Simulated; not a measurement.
Reactions of FGe2H6N, SMILES `[F][GeH2][NH][GeH3]`.

Computed with an electronic-structure code on PBE0-D4/def2-TZVP structures; ΔE is electronic, products minus reactants. CCSD(T)/CBS adds triple-zeta CCSD(T) − MP2 to the extrapolated MP2 energy (def2 sets, frozen cores). This one scheme is used for every species. DFT in def2-TZVPP. For Ge, Se outer-core shells are correlated without core-valence functions, which leaves a few kJ/mol of doubt a bond. Scalar relativity is left out up to krypton. Each species was taken in one conformer, which may not be the lowest.

```json
{"reaction": "`[F][GeH2][NH][GeH3]` + H₂O → `[OH][GeH2][F]` + `[NH2][GeH3]`", "B2PLYP (kcal/mol)": "-3.2", "CCSD(T)/CBS(def2) (kcal/mol)": "-0.5"}
{"reaction": "`[F][GeH2][NH][GeH3]` + `FC1O[SiH2]1` → `F[C@H]1O[Si@H]1[GeH3]` + `[NH2][GeH2][F]`", "B2PLYP (kcal/mol)": "-2.9", "CCSD(T)/CBS(def2) (kcal/mol)": "-3.1"}
{"reaction": "`[F][GeH2][NH][GeH3]` + H–F → `[F][GeH2][F]` + `[NH2][GeH3]`", "B2PLYP (kcal/mol)": "-10.2", "CCSD(T)/CBS(def2) (kcal/mol)": "-6.5"}
{"reaction": "`[F][GeH2][NH][GeH3]` + `BO[SiH2][GeH3]` → `BO[SiH2][GeH2][F]` + `[GeH3][NH][GeH3]`", "B2PLYP (kcal/mol)": "8.3", "CCSD(T)/CBS(def2) (kcal/mol)": "9.3"}
{"reaction": "`[F][GeH2][NH][GeH3]` → `[F][GeH]` + `[NH2][GeH3]`", "B2PLYP (kcal/mol)": "33.0", "CCSD(T)/CBS(def2) (kcal/mol)": "36.2"}
{"reaction": "`[F][GeH2][NH][GeH3]` + `C[BH][AlH2]` → `[AlH2][BH][GeH3]` + `C[NH][GeH2][F]`", "B2PLYP (kcal/mol)": "21.5", "CCSD(T)/CBS(def2) (kcal/mol)": "20.7"}
{"reaction": "`[F][GeH2][NH][GeH3]` + `[CH3][GeH2][GeH3]` → `[GeH3][NH][GeH3]` + `F[CH2][GeH2][GeH3]`", "B2PLYP (kcal/mol)": "46.6", "CCSD(T)/CBS(def2) (kcal/mol)": "46.8"}
{"reaction": "`[F][GeH2][NH][GeH3]` → `[NH2][GeH2][F]` + `[GeH2]`", "B2PLYP (kcal/mol)": "40.0", "CCSD(T)/CBS(def2) (kcal/mol)": "42.6"}
{"reaction": "`[F][GeH2][NH][GeH3]` + `O=C[SeH]` → `O=C[Se][GeH3]` + `[NH2][GeH2][F]`", "B2PLYP (kcal/mol)": "-14.1", "CCSD(T)/CBS(def2) (kcal/mol)": "-14.2"}
{"reaction": "`[F][GeH2][NH][GeH3]` + SiH₄ → `[F][GeH2][SiH3]` + `[NH2][GeH3]`", "B2PLYP (kcal/mol)": "5.9", "CCSD(T)/CBS(def2) (kcal/mol)": "6.3"}
```

Largest T1 diagnostic: 0.015, for `FC1O[SiH2]1`.

Wall times of runs on species here (2 to 11 atoms): PBE0-D4/def2-TZVPP single point (23 runs), 0.15 to 6 s each on 2 to 4 threads; CCSD(T)/def2-TZVPP single point (23 runs), 0.25 s to 6.1 min each on 2 to 4 threads, plus one NVIDIA H100 GPU for 5 of the runs; PBE0-D4/def2-TZVP relaxation (23 runs), 0.76 s to 2.6 min each on 2 to 4 threads, plus one NVIDIA H100 GPU for 2 of the runs; PBE0-D4/def2-TZVP vibrational analysis (19 runs), 0.8 s to 3 min each on 2 to 4 threads, plus one NVIDIA H100 GPU for one of the runs. They ran on various AMD EPYC and Arm Neoverse processors (where recorded). Some hosts and some GPUs were shared, and the program was a development build.
